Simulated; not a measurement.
Computed with an electronic-structure code on PBE0-D4/def2-TZVP structures; ΔE is electronic, products minus reactants. CCSD(T)/CBS adds triple-zeta CCSD(T) − MP2 to the extrapolated MP2 energy (def2 sets, frozen cores). Each species was taken in one conformer, which may not be the lowest.

Reaction (ligand exchange at the Si–C bond): `[SiH3]OC[SiH2]Cl` + `F[Si](F)(S)Cl` → `F[Si](F)(Cl)S[SiH2]Cl` + `CO[SiH3]`

| species | MP2/CBS(def2) energy (Eh) |
| --- | --- |
| `[SiH3]OC[SiH2]Cl` | -1155.34272 |
| `F[Si](F)(S)Cl` | -1346.97261 |
| `F[Si](F)(Cl)S[SiH2]Cl` | -2096.47270 |
| `CO[SiH3]` | -405.87372 |

Problem. Work out ΔE.

Solution. ΔE = (-2096.47270) + (-405.87372) − (-1155.34272) − (-1346.97261) = -0.03109 Eh = -81.6 kJ/mol. CCSD(T)/CBS gives -74.6 kJ/mol.

Largest T1 diagnostic among the species: 0.011.

The D4 term adds −9.9 kJ/mol with B3LYP and −5.5 kJ/mol with PBE0; it sums over pairs of atoms, weighted by their polarisabilities, and B3LYP, whose exchange is more repulsive, gets the larger term.

B3LYP here is the variant with VWN-RPA as its local correlation; programs differ in this.

Wall-clock times of runs on species here: PBE0-D4/def2-TZVP vibrational analysis (2 runs), 80 to 86 s each. They ran on 2 threads (processor not recorded). Development build of the program.
